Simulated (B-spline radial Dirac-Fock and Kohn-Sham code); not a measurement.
# The M5-N45N45 Auger spectrum of Bk³⁺

System: the Bk³⁺ ion in the configuration 1s2 2s2 2p6 3s2 3p6 3d10 4s2 4p6 4d10 4f14 5s2 5p6 5d10 5f8 6s2 6p6.

Calculated with a radial atomic solver, using Dirac-Fock ΔSCF + Breit + QED. The two-hole levels come from diagonalising the Coulomb interaction among the jj configurations; intensities are independent-particle Coulomb rates. Kinetic energies are from the vacuum level. Correlation energy is missing from these numbers. Open outer shells are spectators and are not coupled to the holes.

```tsv
kinetic energy (eV)	J	leading jj holes (weight)	leading LS term (weight)
2123.4	0	N4N4 (0.99)	³P0 (0.52)
2136.2	2	N4N4 (1.00)	³F2 (0.62)
2187.6	4	N4N5 (1.00)	¹G4 (0.85)
2188.4	1	N4N5 (1.00)	³P1 (1.00)
2190.6	2	N4N5 (1.00)	³P2 (0.51)
2195.7	3	N4N5 (1.00)	³F3 (1.00)
2235.9	0	N5N5 (0.99)	¹S0 (0.52)
2246.6	2	N5N5 (1.00)	¹D2 (0.49)
2251.1	4	N5N5 (1.00)	³F4 (0.85)
```

The intensity is shared as follows: 2251.1 eV 26.7 %, 2187.6 eV 21.4 %, 2246.6 eV 18.9 %, 2195.7 eV 10.4 %, 2190.6 eV 9.9 %, 2188.4 eV 6.4 %, 2235.9 eV 5.6 %, 2136.2 eV 0.5 %, 2123.4 eV 0.2 %.

The strongest line, by its leading LS label ³F4, lies at 2251.1 eV. The mean weight of the leading component is 1.00 in jj and 0.71 in LS coupling, so jj labels describe these levels better.
